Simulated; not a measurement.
Reaction (ligand exchange at the Al–Cl bond): `[NH2][Al]([Cl])[Cl]` + CH₃OH → `C[O][Al]([NH2])[Cl]` + HCl

Calculated with an electronic-structure code (gas phase, PBE0-D4/def2-TZVP geometries, no zero-point term in ΔE). CCSD(T)/CBS is the MP2 limit (def2-TZVPP, def2-QZVPP) plus CCSD(T) − MP2 in def2-TZVPP, frozen cores. This one scheme is used for every species. One conformer a species, not always the lowest.

| species | CCSD(T)/CBS(def2) energy (Eh) |
| --- | --- |
| `[NH2][Al]([Cl])[Cl]` | -1217.66844 |
| CH₃OH | -115.61712 |
| `C[O][Al]([NH2])[Cl]` | -872.89306 |
| HCl | -460.38127 |

(1) Work out ΔE.

Largest T1 diagnostic among the species: 0.010.

## Answers

(1) ΔE = (-872.89306) + (-460.38127) − (-1217.66844) − (-115.61712) = 0.01123 Eh = +7.0 kcal/mol.

Leaving LDA and LC-ωPBE aside and taking each functional with its dispersion term where it has one, the values, not all of them listed here, spread over 2.7 kcal/mol, from CAM-B3LYP-D4 to HSE06-D4. LDA lies −1.8 kcal/mol from PBE without D4. At CCSD(T), def2-SVP lies −0.7 kcal/mol from the extrapolated value and def2-TZVPP −0.9 kcal/mol. In def2-TZVPP, CCSD(T) changes the Hartree–Fock value by −1.6 kcal/mol (the triples alone add +0.0 kcal/mol) and MP2 changes it by −1.2 kcal/mol.

Wall-clock times of runs on species here (2 to 10 atoms): CCSD(T)/def2-SVP single point (4 runs), 0.1 to 3.6 s each on 2 to 4 threads; CCSD(T)/def2-QZVPP single point (2 runs), 0.95 to 87 s each on 2 threads. The processor was Arm Neoverse V1 (where recorded). Some hosts were shared, so the times are rough. The program was a development build.
